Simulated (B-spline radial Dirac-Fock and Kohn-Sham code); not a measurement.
**Es⁴⁺: photoemission with 887 eV photons**

System: einsteinium as Es⁴⁺, 1s2 2s2 2p6 3s2 3p6 3d10 4s2 4p6 4d10 4f14 5s2 5p6 5d10 5f9 6s2 6p6.

Input of the calculation (task.json; shells as n, l, electrons):

```json
{"items": [{
  "Z": 99,
  "q": 4,
  "cfg": [[1, 0, 2], [2, 0, 2], [2, 1, 6], [3, 0, 2], [3, 1, 6], [3, 2, 10], [4, 0, 2], [4, 1, 6], [4, 2, 10], [4, 3, 14], [5, 0, 2], [5, 1, 6], [5, 2, 10], [5, 3, 9], [6, 0, 2], [6, 1, 6]],
  "A": 252,
  "rrms": 5.8505,
  "do": ["binding", "quiet", "photo", "scan"],
  "hv": [40.81, 44.2, 150, 546.0, 887.0, 1400.0, 1486.9, 1870.0, 6000, 9251.7, 15000, 16000.0, 22162.9, 52700.0, 84200.0, 100000]
}]}
```

Command: `python xray_run.py task.json out`

Level of theory: a relativistic central-field model (Hartree-Slater potential of the initial state, Latter tail, multipole expansion of the photon field, Dirac-Fock thresholds); a B-spline atomic structure program. The asymmetry parameter β is from the dipole term alone. Kinetic energies are from the vacuum level. Open shells are spread statistically over j, without multiplet splitting.

The last column is dσ/dΩ = σ/(4π) · [1 + β P₂(cos θ)] at θ = 90° from the polarisation vector of linearly polarised light.

```tsv
subshell	electrons	binding (eV)	kinetic (eV)	σ (kb)	β	dσ/dΩ (kb/sr)
4f5/2	6	621.3	265.7	1300	0.37	84.4
4f7/2	8	604.4	282.6	?	?	?
5s	2	495.5	391.5	21.8	0.98	0.883
5p1/2	2	413.7	473.3	14.9	0.21	1.06
5p3/2	4	324.4	562.6	80.8	0.63	4.40
5d3/2	4	202.2	684.8	75.7	0.33	5.02
5d5/2	6	188.7	698.3	122	0.82	5.72
5f5/2	3.86	56.95	830.0	80.0	0.80	3.81
5f7/2	5.14	54.93	832.1	103	0.85	4.72
6s	2	112.6	774.4	5.82	1.22	0.179
6p1/2	2	84.90	802.1	3.54	0.62	0.194
6p3/2	4	68.29	818.7	15.2	0.86	0.688
```

Question: What are σ and β for 4f7/2?

Answer: σ = 1720 kb, the largest of all subshells and 49 % of the total, and β = 0.40, which gives dσ/dΩ = 110 kb/sr.
